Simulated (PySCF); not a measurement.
Isomers of C5H15NSi, from PBE0-D3(BJ)/def2-SVP geometry optimisation, gas phase (PySCF). One conformer each, no zero-point energy, no frequencies.

Question: Which isomer lies lowest at this level?
A. SiHMe2(NMeEt), `N(C)([SiH](C)C)CC`: A = 2923, B = 1403, C = 1154 MHz, dipole 0.70 D
B. `[CH3:1][C:2]([CH3:3])([CH3:4])[SiH2:5][CH2:6][NH2:7]` with C2–Si5–C6–N7 -55°, Si5–C6–N7–H 179° and -63°: A = 3008, B = 1397, C = 1268 MHz, dipole 1.38 D
C. SiHMe2(NHiPr) (`CC(C)N[SiH](C)C`): A = 3172, B = 1314, C = 1037 MHz, dipole 0.79 D

Answer: C. That is SiHMe2(NHiPr) (`C[SiH](C)NC(C)C`), 7.4 kcal/mol below the next.

```tsv
SMILES	mapped SMILES	E (Eh)	relative (kcal/mol)	relative (kJ/mol)	dipole (D)
[H][Si](C)(C)NC(C)C	–	-543.16090	0.0	0.0	0.79
[H][Si](C)(C)N(C)CC	–	-543.14907	7.4	31.1	0.70
CC(C)(C)[SiH2]CN	[CH3:1][C:2]([CH3:3])([CH3:4])[SiH2:5][CH2:6][NH2:7]	-543.11656	27.8	116.4	1.38
```

Cost: 3 timed runs behind this (PBE0-D3(BJ)/def2-SVP geometry optimisation; inputs of 22 atoms) took 93 s to 2.9 min of wall time each, on 1 to 2 threads of various AMD EPYC, Arm Neoverse and Intel Xeon processors. The hosts were shared with other jobs.
